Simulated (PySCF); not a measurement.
Ligands exchanged one at a time, In N(CH3)2-I. Gas-phase values, no solvent. One relaxed conformer stands for each flexible species; it need not be the lowest. Strings in code marks are SMILES.

Method: PBE-D3(BJ)/def2-TZVP // PBE0-D3(BJ)/def2-SVP (PySCF). Excitations are Tamm–Dancoff values on a coarser integration grid. The basis has no diffuse functions, so Rydberg states are missing or too high.

```
species                                                                                                 HOMO–LUMO gap (eV)  S1 excitation (TDA) (eV)
------------------------------------------------------------------------------------------------------  ------------------  ------------------------
0 of 3 N(CH3)2 replaced by I (`[In]([N](C)C)([N](C)C)[N](C)C`)                                                         ___                       ___
1 of 3 N(CH3)2 replaced by I (`C[N](C)[In]([I])[N](C)C` (C–N–In–I torsion -178°, I–In–N–C torsion 2°))                2.39                      2.54
2 of 3 N(CH3)2 replaced by I (`C[N](C)[In]([I])[I]` (C–N–In–I torsion 180°))                                          2.16                      2.31
3 of 3 N(CH3)2 replaced by I (`[I][In]([I])[I]`)                                                                      2.86                      3.00
```

Q: Complete the blanks.

A: 
- 0 of 3 N(CH3)2 replaced by I (`[In]([N](C)C)([N](C)C)[N](C)C`), HOMO–LUMO gap (eV): 2.78
- 0 of 3 N(CH3)2 replaced by I (`[In]([N](C)C)([N](C)C)[N](C)C`), S1 excitation (TDA) (eV): 2.94
